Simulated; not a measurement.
Br3In, singlet, geometry from GFN2-xTB (such geometries of metal compounds can be far from the true shape) (core potentials on In).

The program was given this input:
Input:
```yaml
crystal:
  periodic: [false, false, false]
  atoms:
    - {symbol: In, position_ang: [-0.00000000, -0.00000000, -0.00000000]}
    - {symbol: Br, position_ang: [-1.98881671, -1.48844692, -0.19430253]}
    - {symbol: Br, position_ang: [0.00646487, 2.22371074, -1.12413895]}
    - {symbol: Br, position_ang: [1.98235183, -0.73526381, 1.31844148]}
basis:
  gaussian:
    orbitals: def2-SV_P_.json
hamiltonian:
  xc: pbe
```
The basis file holds def2-SV(P) in the JSON format of the Basis Set Exchange.

Q: What does this run give for the total energy, number of basis functions?

A: 
- total energy: -7910.6672 Eh
- number of basis functions: 122
